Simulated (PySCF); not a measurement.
Structure from NMR data

An unknown has the formula C$_{6}$H$_{4}$F$_{2}$. Its calculated NMR data are:

¹H NMR (400 MHz, computed): δ 7.26 (m, 2H), 7.18 (m, 2H).

¹³C{¹H} NMR (computed): δ 158.5 (m, 2C), 129.2 (m, 2C), 123.0 (m, 2C).

[PySCF: PBE0-D3(BJ)/def2-SVP geometry; shielding tensors at PBE0/pcSseg-1 (GIAO); couplings computed with B3LYP/pcJ-1 (spin–dipole term only in couplings to heteroatoms); no solvent; relativity neglected; equivalent nuclei averaged; a single conformation]

δ = σ(ref) − σ, references computed at the same level: ¹H and ¹³C against TMS.

Q: Propose a structure and justify it.

A: 
1. The formula gives 4 degrees of unsaturation (1 ring in the answer).
2. 3 carbon signals for 6 carbons: some carbons are equivalent by symmetry or fast rotation.
3. Carbon types of the structure: 2 × C, 4 × CH, which accounts for all hydrogens.
4. δC 158.5: aromatic carbon bearing fluorine; the electronegative substituent deshields the carbon that carries it.
5. δC 129.2, 123.0: aromatic CH.
6. δH 7.26, 7.18: hydrogen on an aromatic CH; ring-current deshielding.

These data were computed for SMILES Fc1ccccc1F.

The data come from this structure; uniqueness wasn't tested.

C–F couplings over four or more bonds (about 3 Hz to the para carbon of a fluoroarene) are left out. Common functionals overestimate the size of one-bond C–F couplings by tens of Hz; these are unscaled. Splittings below 1 Hz are ignored in the labels, and close J values are merged. Couplings among chemically equivalent protons are left out too, so labels in AA′BB′ or AA′XX′ sets are apparent multiplicities. Unscaled 3J(H,H) at this level run about 9 % above measured values. Shifts are as computed. Against solution values, carbons near 30 ppm lie about +2 ppm off and those near 130 ppm about +4 ppm. Of 246 compounds with measured shifts, 49 miss one by over three times the rms of a fit or turn the order of signals round; such compounds aren't used in these exercises.

Wall-clock times with 12 atoms in the input: PBE0/pcSseg-1 NMR shielding, 15 s; B3LYP/pcJ-1 indirect spin-spin coupling, 31 s. They ran on one thread (processor not recorded). The times give a sense of scale, and aren't a controlled comparison.
